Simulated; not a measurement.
Results of a calculation; reference values are marked as such.
Charge is removed step by step from the 6s1/2 level of U, starting from [Rn] 5f3 6d1 7s2. Code: a radial shooting solver on a logarithmic mesh with Libxc functionals. Model: Dirac Kohn-Sham, BLYP, spin-unpolarised, spherical densities, point nucleus; open shells fill j = l - 1/2 first.

| removed (e) | E - E(0) (eV) | eigenvalue (eV) | E minus straight line (eV) |
|---|---|---|---|
| 0 | 0.000 | -47.095 | 0.000 |
| 0.1 | 4.756 | -48.035 | -0.455 |
| 0.2 | 9.608 | -49.003 | -0.815 |
| 0.3 | 14.558 | -49.994 | -1.077 |
| 0.4 | 19.607 | -51.006 | -1.239 |
| 0.5 | 24.760 | -52.039 | -1.299 |
| 0.6 | 30.016 | -53.090 | -1.254 |
| 0.7 | 35.378 | -54.158 | -1.103 |
| 0.8 | 40.848 | -55.242 | -0.845 |
| 0.9 | 46.427 | -56.341 | -0.478 |
| 1 | 52.117 | -57.454 | 0.000 |

Removing the whole electron costs 52.117 eV by Delta-SCF, against 47.095 eV from minus the eigenvalue at the starting occupation. Slater's transition state (half an electron removed) gives 52.039 eV. Integrating minus the eigenvalue over the occupation (Janak's theorem) gives 52.117 eV. The mean slope of the eigenvalue, de/dn, is 10.4 eV per electron.

Cost: 11 timed runs behind this needed 0.18 to 0.2 s of wall time each (median 0.19 s), on one thread (processor not recorded).
